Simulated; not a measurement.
Cd36+, 12 electrons, occupied as [Ne] 3s2 (the NIST ground configuration).

Calculated with a radial shooting solver on a logarithmic mesh with Libxc functionals: Dirac Kohn-Sham, PBE, spin-unpolarised, spherical densities, point nucleus.

Energy parts (eV):
| part | energy |
|---|---|
| total | -122474.191 |
| kinetic | 129569.136 |
| electron-nucleus | -265097.452 |
| Hartree | 15411.697 |
| exchange-correlation | -2357.571 |

Orbitals (lengths in bohr, moments of r in powers of bohr; <r^-3> diverges for s and p1/2; r(90%) holds 90 % of the orbital's charge):
| orbital | occ. | eigenvalue (eV) | <r^4> | <r^-3> | r(90%) | small-component weight |
|---|---|---|---|---|---|---|
| 1s1/2 | 2 | -28678.10 | 4.050e-06 | - | 0.0545 | 3.10e-02 |
| 2s1/2 | 2 | -5982.572 | 0.0006528 | - | 0.199 | 6.74e-03 |
| 2p1/2 | 2 | -5739.730 | 0.0004173 | - | 0.178 | 6.71e-03 |
| 2p3/2 | 4 | -5540.089 | 0.0004801 | 3887 | 0.184 | 6.45e-03 |
| 3s1/2 | 2 | -2395.587 | 0.01799 | - | 0.453 | 2.57e-03 |

The highest occupied level is 3s1/2 at -2395.6 eV. For comparison, the ionisation energy in NIST's Atomic Spectra Database is 2427 eV (semi-empirical). In exact Kohn-Sham theory the highest level is minus the ionisation energy, but local and semilocal functionals leave it too shallow, through self-interaction and a potential that decays too fast; potentials with the right tail come closer. The density falls to 0.001 e/bohr^3 at r = 0.81 bohr. Summed over all electrons, <r^2> = 0.3561 bohr^2, which gives a Langevin (diamagnetic) susceptibility term of -0.282 x 10^-6 cm^3/mol.

The run behind this took 0.07 s (wall time) on one thread (processor not recorded).
